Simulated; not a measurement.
`BB(C)[SiH2]F` + `CCBS` → `BCBS` + `CB(C)[SiH2]F`  (redistribution)

Gas-phase electronic energies from the program, PBE0-D4/def2-TZVP geometries. CCSD(T)/CBS adds triple-zeta CCSD(T) − MP2 to the extrapolated MP2 energy (def2 sets, frozen cores). This one scheme is used for every species. Each species was taken in one conformer, which may not be the lowest.

| species | MP2/CBS(def2) energy (Eh) |
| --- | --- |
| `BB(C)[SiH2]F` | -480.65479 |
| `CCBS` | -502.83611 |
| `BCBS` | -488.95975 |
| `CB(C)[SiH2]F` | -494.56183 |

Problem. Work out ΔE.

Solution. ΔE = (-488.95975) + (-494.56183) − (-480.65479) − (-502.83611) = -0.03068 Eh = -19.3 kcal/mol. CCSD(T)/CBS gives -17.6 kcal/mol.

Largest T1 diagnostic among the species: 0.014.

From PBE to PBE0 (25 % exact exchange), in def2-TZVPP and without D4, ΔE moves by −1.0 kcal/mol.

Wall-clock times of runs on species here: PBE0-D4/def2-TZVP vibrational analysis (3 runs), 2.1 to 5.5 min each. They ran on 2 to 4 threads of Intel Xeon Platinum 8488C or Intel Xeon at 2.5 GHz (where recorded). Some shared hosts; development build.
